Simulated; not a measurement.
Input (BLYP/def2-TZVPD):

Input:
```yaml
crystal:
  periodic: [false, false, false]
  atoms:
    - {symbol: C, position_ang: [2.37587902, -0.70734056, -0.10090628]}
    - {symbol: C, position_ang: [1.25254777, 0.31335008, -0.00153415]}
    - {symbol: N, position_ang: [-0.04232483, -0.30645435, -0.02222167]}
    - {symbol: C, position_ang: [-1.12143045, 0.63600923, 0.07037425]}
    - {symbol: C, position_ang: [-2.48010887, -0.04733917, 0.04618282]}
    - {symbol: H, position_ang: [2.32764112, -1.41017484, 0.73177399]}
    - {symbol: H, position_ang: [2.29236723, -1.27778516, -1.02679941]}
    - {symbol: H, position_ang: [3.35101086, -0.21675785, -0.08353344]}
    - {symbol: H, position_ang: [1.32330339, 1.04296036, -0.82557443]}
    - {symbol: H, position_ang: [1.35829513, 0.91162963, 0.91893257]}
    - {symbol: H, position_ang: [-1.00891641, 1.23336909, 0.99063600]}
    - {symbol: H, position_ang: [-1.04390815, 1.36469982, -0.75387100]}
    - {symbol: H, position_ang: [-2.57163872, -0.74428943, 0.88017440]}
    - {symbol: H, position_ang: [-2.60691261, -0.61189974, -0.87839899]}
    - {symbol: H, position_ang: [-3.28629282, 0.68535101, 0.11751215]}
basis:
  gaussian:
    orbitals: def2-TZVPD
hamiltonian:
  xc: {name: BLYP}
magnetization: {spin_polarized: true, initial_magnetization: 1}
output: {forces: true}
```

End of the output:

```
integrals: 0.19 GiB planned
1385 factors; their error is unknown
0.41 GiB of the device are held for the grids
1.47 GiB of device memory are held for the factors and their scratch space
mean field: 1.84 GiB planned
mean field evaluation 1: about -5779.1201 eV, gradient 6.4e1 eV
mean field evaluation 2: about -5727.5375 eV, gradient 1.1e2 eV
mean field evaluation 4: about -5798.1518 eV, gradient 1.3e1 eV
mean field evaluation 8: about -5798.8699 eV, gradient 3.0e-1 eV
mean field evaluation 16: about -5798.7994 eV, gradient 2.8e-4 eV
mean field -5798.79935751 eV, -213.1019458211 hartree, gradient 4.8e-5 eV, S^2 0.753186; 0 other end points of the search recorded, 0 dependent functions left out
the calculation of the forces begins
reference -5798.79977329 eV, -213.1019611007 hartree; 21, 20 occupied and 254, 255 virtual orbitals, 1385 factors
Total energy: -5798.79977329 eV, -213.1019611007 hartree
Atom 0 at     2.375879    -0.707341    -0.100906 Å, force     0.100559    -0.042279    -0.005200 eV/Å
Atom 1 at     1.252548     0.313350    -0.001534 Å, force     0.046155    -0.068135    -0.006055 eV/Å
Atom 2 at    -0.042325    -0.306454    -0.022222 Å, force    -0.033307    -0.241162    -0.017487 eV/Å
Atom 3 at    -1.121430     0.636009     0.070374 Å, force    -0.062928    -0.053309    -0.002751 eV/Å
Atom 4 at    -2.480109    -0.047339     0.046183 Å, force    -0.108316    -0.013890     0.001127 eV/Å
Atom 5 at     2.327641    -1.410175     0.731774 Å, force     0.008683    -0.147565     0.163579 eV/Å
Atom 6 at     2.292367    -1.277785    -1.026799 Å, force     0.001711    -0.121396    -0.184035 eV/Å
Atom 7 at     3.351011    -0.216758    -0.083533 Å, force     0.207201     0.084765     0.002225 eV/Å
Atom 8 at     1.323303     1.042960    -0.825574 Å, force     0.033630     0.193111    -0.176262 eV/Å
Atom 9 at     1.358295     0.911630     0.918933 Å, force     0.041211     0.164658     0.201694 eV/Å
Atom 10 at    -1.008916     1.233369     0.990636 Å, force     0.016250     0.168050     0.202450 eV/Å
Atom 11 at    -1.043908     1.364700    -0.753871 Å, force     0.008669     0.196503    -0.175506 eV/Å
Atom 12 at    -2.571639    -0.744289     0.880174 Å, force    -0.037981    -0.141223     0.164992 eV/Å
Atom 13 at    -2.606913    -0.611900    -0.878399 Å, force    -0.044954    -0.115054    -0.182622 eV/Å
Atom 14 at    -3.286293     0.685351     0.117512 Å, force    -0.176583     0.136927     0.013850 eV/Å
Dipole moment:     0.043899     0.317853     0.023048 e Å
```

It need not be the lowest isomer of its formula.
